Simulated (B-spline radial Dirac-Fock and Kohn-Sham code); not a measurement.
The computed values come from a B-spline atomic structure program: relaxed Dirac-Fock hole states (ΔSCF) with Breit and QED corrections and a finite nucleus. Free neutral atoms up to Cf, the lines Kα1, Kβ1, Lα1, Lβ1, Lβ2, Lγ1, Lℓ and Mα1 where both subshells are closed (so no Lα of most 3d metals and no Mα of most lanthanides); Na, Y were not searched.

Q: Os Lβ1 is computed at 10354.0 eV. Which of the searched lines of other elements lie within 102 eV and could overlap it in an energy-dispersive spectrum?

A: Fr Lℓ at 10370.7 eV (+17); Re Lβ2 at 10272.5 eV (-82); Tl Lα1 at 10266.8 eV (-87); Ga Kβ1 at 10261.7 eV (-92).
